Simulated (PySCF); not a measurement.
## Successive ionisation energies of americium

Calculated with PySCF 2.14, two-component X2C-1e (Gaussian nucleus, no Breit or QED terms), each ion in its own even-tempered basis; GMP2 freezes the deep shells of the larger ions and drops the highest virtual spinors; eV.

```tsv
ion	configuration	GHF (spin-free)	GHF (screened spin-orbit)	GMP2 (screened spin-orbit)	NIST	kind
Am⁶¹⁺	[Ar] 3d10 4s2 4p4	4192.6	4106.0	4107.0	4115 ± 12	theoretical
Am⁶²⁺	[Ar] 3d10 4s2 4p3	4295.4	4185.4	4186.3	4191 ± 15	theoretical
Am⁶³⁺	[Ar] 3d10 4s2 4p2	4369.1	4629.3	4630.9	4642 ± 19	theoretical
Am⁶⁴⁺	[Ar] 3d10 4s2 4p1	4447.9	4722.1	4722.6	4733 ± 24	theoretical
Am⁶⁵⁺	[Ar] 3d10 4s2	4926.2	4924.5	4927.5	4960 ± 30	theoretical
Am⁶⁶⁺	[Ar] 3d10 4s1	5023.0	5021.3	5022.7	5050 ± 40	theoretical
Am⁶⁷⁺	[Ar] 3d10	8139.8	8049.3	8050.7	8040 ± 40	theoretical
Am⁶⁸⁺	[Ar] 3d9	8307.3	8219.4	8220.8	8210 ± 50	theoretical
Am⁶⁹⁺	[Ar] 3d8	8488.0	8399.1	8400.3	8390 ± 50	theoretical
Am⁷⁰⁺	[Ar] 3d7	8670.2	8590.9	8591.0	8590 ± 60	theoretical
Am⁷¹⁺	[Ar] 3d6	8842.2	8773.5	8773.3	8770 ± 60	theoretical
Am⁷²⁺	[Ar] 3d5	9081.8	8951.1	8951.0	8950 ± 70	theoretical
```

Problem. Where is the largest relative jump?

Solution. From Am⁶⁶⁺ to Am⁶⁷⁺: 5022.7 to 8050.7 eV, where the electron removed from [Ar] 3d10 comes from a deeper shell or subshell.
